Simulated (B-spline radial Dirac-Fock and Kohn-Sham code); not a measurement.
## Scattering functions of Pu³³⁺

System: Pu³³⁺, configuration 1s2 2s2 2p6 3s2 3p6 3d10 4s2 4p6 4d10 4f14 5s1.

Calculated with a radial finite-basis atomic code, using Dirac-Fock densities. f₀ is the Fourier transform of the spherical electron density, S the Waller-Hartree incoherent function, and s = sin θ/λ. The electron scattering factor follows from the Mott-Bethe formula f_e = 0.023934 Å⁻¹·(Z − f₀)/s².

```
s (Å⁻¹)      f₀       S  f_e (Å)
      0  61.000   0.000        –
   0.08  60.775   0.177  124.251
    0.1  60.649   0.276   79.822
   0.11  60.576   0.333   66.114
   0.13  60.409   0.464   47.572
   0.16  60.108   0.696   31.686
   0.18  59.874   0.876   25.209
   0.22  59.331   1.289   17.144
   0.25  58.858   1.643   13.457
    0.3  57.953   2.310    9.586
   0.35  56.911   3.058    7.246
   0.41  55.500   4.042    5.482
   0.49  53.384   5.465    4.049
   0.57  51.055   6.967    3.164
   0.67  47.940   8.901    2.456
   0.79  44.055  11.236    1.915
   0.92  39.859  13.724    1.531
   1.08  34.970  16.664    1.211
   1.27  29.840  19.914    0.952
    1.5  24.823  23.469    0.736
   1.76  20.684  27.057    0.566
   2.06  17.507  30.785    0.431
   2.42  15.114  34.782    0.322
```

f₀ starts at the number of electrons, 61, and has fallen to half at s ≈ 1.25 Å⁻¹. The sum of ⟨r²⟩ over the electrons is 4.783 bohr². For an ion f_e diverges as s goes to zero, because of the net charge.
